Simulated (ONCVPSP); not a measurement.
uranium: one change to an ONCV potential, before and after

* Element: U (Z = 92)
* Generator: ONCVPSP 4.0.1
* Type: optimised norm-conserving Vanderbilt (ONCV)
* Functional: PBE
* Relativity: scalar-relativistic
* Frozen core: [Xe] 4f14 5d10
* Valence charge: 14
* Reference configuration: 5f3 6s2 6p6 6d1 7s1.5 7p0.5
* Partial waves: 6s+7s: rc 2.35 bohr, ncon 4, nbas 8, qcut 4 1/bohr, 2 projectors; 6p+7p: rc 2.75 bohr, ncon 5, nbas 9, qcut 6.3 1/bohr, 2 projectors; 6d: rc 3.60 bohr, ncon 4, nbas 8, qcut 3.8 1/bohr, 2 projectors, debl 2.1 Ha; 5f: rc 1.40 bohr, ncon 4, nbas 8, qcut 8.5 1/bohr, 1 projector
* Local potential: polynomial inside 0.90 bohr (lpopt 1, dvloc0 0 Ha)
* Core correction: none

Change: local potential polynomial inside 0.90 bohr (lpopt 1, dvloc0 3 Ha).

Cutoffs: the cutoffs (Ha) at which the residual kinetic energy of the hardest occupied pseudo-wave falls to 1 and 0.1 mHa per electron; they do not see the model core or the augmentation charge, which bear on the density cutoff. Errors are all-electron minus pseudo energies relative to the spin-unpolarised reference configuration.

Problem. What does the change do?

Solution. The potential gets neither clearly harder nor softer (81 Ha and 136 Ha → 81 Ha and 136 Ha); both files keep a bound ghost (p, s); the lowest positive-energy flag moves from d at 12.1 eV to d at 25.4 eV; the errors of the 4 common tests hardly move.

```tsv
quantity	base	changed
cutoff, loose	81 Ha	81 Ha
cutoff, tight	136 Ha	136 Ha
bound ghosts	s, p	s, p
GHOST(+) flags under 300 eV	d at 12.1 eV	d at 25.4 eV
error for 5f3 6s2 6p6 6d1 7s2 7p0, meV [ΔE -1.57 eV]	+0.8	+0.8
error for 5f3 6s2 6p6 6d1 7s1 7p0, meV [ΔE 5.14 eV]	-3.0	-3.0
error for 5f3 6s2 6p6 6d1 7s0 7p0, meV [ΔE 17.19 eV]	-9.6	-9.6
error for 5f4 6s2 6p6 6d0 7s1 7p0, meV [ΔE 4.53 eV]	-50	-51
s: phases at 2.39 bohr within 0.05 rad from the reference energy up to (Ha; the scan ends near 5)	2.7	3.0
p: phases at 2.79 bohr within 0.05 rad from the reference energy up to (Ha; the scan ends near 5)	4.1	4.2
d: phases at 3.65 bohr within 0.05 rad from the reference energy up to (Ha; the scan ends near 5)	0.4	0.8
f: phases at 1.42 bohr within 0.05 rad from the reference energy up to (Ha; the scan ends near 5)	4.2	4.2
```

 A true bound ghost makes a file unfit for plane-wave use even where its test errors are small: the radial tests pick states by their node count and pass the ghost by.

The phases are scanned on a grid, which can step over a narrow ghost, so a range of agreement may be shorter than given.

Run times: two timed runs behind this took 4.9 s of wall time each, on one thread (processor not recorded).
